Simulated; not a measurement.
Task: Charge is removed step by step from the 4s down level of Se+, starting from [Ar] 3d10 4s(up 1, down 1) 4p3. Calculated with a radial shooting solver on a logarithmic mesh with Libxc functionals: scalar-relativistic Kohn-Sham, PBE, spin-polarised, spherical densities, finite nucleus; open shells are filled with parallel spins first; Fermi nuclear charge, rms radius 4.14 fm. At the starting occupation the eigenvalue is -25.061 eV. Estimate the energy to remove one whole electron from this level, the eigenvalue at the end, and how far E(n) bends from a straight line.

Result: Delta-SCF 30.263 eV; final eigenvalue -35.455 eV; the deviation from the straight line is -1.327 eV at 0.5 electron removed, the largest on the grid computed. Slater's transition state (half an electron removed) gives 30.215 eV. Integrating minus the eigenvalue over the occupation (Janak's theorem) gives 30.264 eV. In this scalar-relativistic scheme the density is built from large components alone, so the theorem holds only approximately. The mean slope of the eigenvalue, de/dn, is 10.4 eV per electron.

Timing: 9 timed runs behind this needed 0.13 to 0.22 s of wall time each (median 0.21 s), on one thread (processor not recorded).
